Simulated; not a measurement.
The numbers below are computed, except where a source is named.
Species: the livermorium ion Lv0.7+. Configuration: [Rn] 5f14 6d10 7s1.3 7p4 (fractional occupations, a model configuration). Level of theory: non-relativistic Kohn-Sham, SCAN, spin-unpolarised, spherical densities, point nucleus; meta-GGA in the generalised Kohn-Sham scheme; relativity is left out, which matters for an element this heavy (a radial shooting solver on a logarithmic mesh with Libxc functionals).

X-ray form factor f0, the Fourier transform of the density (f0(0) = 115.3):

| sin(theta)/lambda (1/angstrom) | f0 (electrons) |
|---|---|
| 0.05 | 113.608 |
| 0.1 | 109.299 |
| 0.15 | 103.862 |
| 0.2 | 98.316 |
| 0.25 | 92.993 |
| 0.3 | 87.921 |
| 0.4 | 78.564 |
| 0.5 | 70.503 |
| 0.6 | 63.788 |
| 0.8 | 53.279 |
| 1 | 45.174 |
| 1.25 | 37.620 |
| 1.5 | 32.343 |
| 2 | 24.749 |

The calculation behind this took 0.16 s (wall time) on one thread (processor not recorded).
